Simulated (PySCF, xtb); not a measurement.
In2(mu-Cl)2(Me)4 (C4H12Cl2In2), SMILES [CH3][In]([CH3])[Cl].[CH3][In]([CH3])[Cl] (of the two monomers; the molecule is their bridged dimer), neutral, multiplicity 1.

GFN2-xTB (xtb 6.7.1) at its own geometry gives an orbital gap of 3.90 eV and a dipole moment of 0.06 D.

The structure is a stationary point at PBE0-D3(BJ)/def2-SVP. The isomer is the one that the SMILES or the coordinates give; other isomers of the formula were not compared. The def2 effective core potentials stand for the cores of In; spin–orbit coupling is left out.

**Question.** What does CAM-B3LYP/def2-SVP (PySCF) give? (An estimate is asked for; the answer gives what the named calculation found.)

**Answer.** gap 9.36 eV (levels -8.65 and 0.70 eV), dipole 0.53 D.
